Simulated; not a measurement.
All-electron atom: Ac+ in [Rn] 7s2. All-electron calculation, scalar-relativistic Kohn-Sham, r2SCAN, spin-polarised, spherical densities, finite nucleus; meta-GGA in the generalised Kohn-Sham scheme; Fermi nuclear charge, rms radius 5.6697 fm. Program: a radial shooting solver on a logarithmic mesh with Libxc functionals.

Normalised radial functions P(r) = r R(r), r in bohr:

```
   r/bohr * 6s, o 6p, + 6d (the largest magnitude, 0.934, reaches the edge; | marks zero, & curves that meet)
0.0007768                             &*
 0.001245                             & *
 0.002013                             &  *
 0.003227                             &  *
 0.005215                             +o *
 0.008427                             +o *
  0.01351                             +* o
  0.02183                           * +   o
    0.035                        *    |+  o
  0.05657                          *  |o +
  0.09069                        o    |   + *
   0.1466                         o   |+  *
   0.2369                    *    +   |      o
   0.3797                          +  *  o
   0.6137                o            |      +       *
   0.9839                 *           | o  +
     1.59  *               +          |                       o
    2.549           +      *          |               o
    4.119                 +          *|  o
    6.657                          +  &
    10.67                             &
```

6s: eigenvalue -48.731 eV, 5 radial nodes at r = 0.0163, 0.0666, 0.171, 0.379, 0.837 bohr, <r> = 1.60 bohr, 90 % of the charge inside 2.28 bohr. 6p: eigenvalue -27.724 eV, 4 radial nodes at r = 0.0622, 0.177, 0.411, 0.951 bohr, <r> = 1.96 bohr, 90 % of the charge inside 2.82 bohr. 6d (empty): eigenvalue -8.027 eV, 3 radial nodes at r = 0.162, 0.439, 1.17 bohr, <r> = 3.12 bohr, 90 % of the charge inside 4.74 bohr.

The calculation behind this took 0.38 s on one thread of Arm Neoverse N1. The host was shared, so the time is rough.
